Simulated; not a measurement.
`BC(N)=O` + H₂O → `BC(=O)O` + NH₃  (formal hydrolysis of a C–N bond)

Calculated with an electronic-structure code (gas phase, PBE0-D4/def2-TZVP geometries, no zero-point term in ΔE). CCSD(T)/CBS is the MP2 limit (def2-TZVPP, def2-QZVPP) plus CCSD(T) − MP2 in def2-TZVPP, frozen cores. This one scheme is used for every species. Functionals use def2-TZVPP. HSE06 is defined as in plane-wave codes. Each species was taken in one conformer, which may not be the lowest. Close contacts that the SMILES don't draw, and that count in the energies: O···B 1.68 Å in `BC(N)=O`.

```
       level  ΔE (kJ/mol)
       HSE06         23.4
HF/CBS(def2)        -13.0
```

Problem. What does CCSD(T)/CBS give? (Estimate.)

Solution. The program gave: +15.9 kJ/mol. The listed levels differ from it by 7.5, -28.9 kJ/mol.

Largest T1 diagnostic among the species: 0.019.

At CCSD(T), def2-SVP lies −3.8 kJ/mol from the extrapolated value and def2-TZVPP −1.6 kJ/mol. From r2SCAN to r2SCAN0 (25 % exact exchange), in def2-TZVPP and without D4, ΔE moves by +3.2 kJ/mol. In def2-TZVPP, CCSD(T) changes the Hartree–Fock value by +27.3 kJ/mol (the triples alone add +2.7 kJ/mol) and MP2 changes it by +34.6 kJ/mol.

CCSD(T)/CBS has its own doubt, a few kJ/mol and more with outer-core shells, so smaller differences from it don't rank the levels.

Wall times of runs on species here (3 to 8 atoms): PBE0-D4/def2-TZVPP single point (4 runs), 0.2 to 1.8 s each; PBE0-D4/def2-TZVP vibrational analysis (4 runs), 0.8 to 59 s each. They ran on 2 threads of various AMD EPYC and Arm Neoverse processors (where recorded). Some hosts were shared, and the program was a development build.
